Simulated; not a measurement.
C3H7FSi can be A, `FC/C=C/[SiH3]`, or B, `C=CC[SiH2]F`.

Calculated with an electronic-structure code (gas phase, PBE0-D4/def2-TZVP geometries, no zero-point term in ΔE). CCSD(T)/CBS is the MP2 limit (def2-TZVPP, def2-QZVPP) plus CCSD(T) − MP2 in def2-TZVPP, frozen cores. DFT in def2-TZVPP. One conformer a species, not always the lowest.

**Question.** Which isomer does CCSD(T)/CBS put lower? Give the gap. (Best estimate.)

**Answer.** The calculation gave: B, by 52.2 kcal/mol.

**Question.** Give E(B) − E(A) in kcal/mol with HF/def2-TZVPP, CCSD/def2-TZVPP, PBE-D4, BLYP-D4, PBE0-D4, ωB97M-V, CCSD(T)/def2-SVP. (Estimate.)

**Answer.** The program gave: HF/def2-TZVPP -50.2, CCSD/def2-TZVPP -51.1, PBE-D4 -47.7, BLYP-D4 -48.7, PBE0-D4 -49.0, ωB97M-V -50.5, CCSD(T)/def2-SVP -44.9. None reverses the order clearly.

**Question.** Does the order hold for the free energy at 298.15 K (harmonic terms from PBE0-D4)? (An estimate is asked.)

**Answer.** Computed: Yes: G(B) − G(A) = -51.2 kcal/mol, for one conformer each.

Largest T1 diagnostic: 0.011.

From PBE to PBE0 (25 % exact exchange), in def2-TZVPP and without D4, E(B) − E(A) moves by −1.3 kcal/mol. Leaving LDA and LC-ωPBE aside and taking each functional with its dispersion term where it has one, the values, not all of them listed here, spread over 3.7 kcal/mol, from PBE-QIDH to revPBE-D4.

Wall times of runs on species here (12 atoms): revPBE-D4/def2-TZVPP single point (2 runs), 2.1 to 2.9 s each on 2 to 4 threads; PBE0-D4/def2-TZVP vibrational analysis (2 runs), 81 s to 2.7 min each on 2 to 4 threads, plus one NVIDIA H100 GPU for one of the runs. They ran on AMD EPYC 7R13 or Arm Neoverse V1. The hosts and some GPUs were shared with other jobs. The program was a development build.
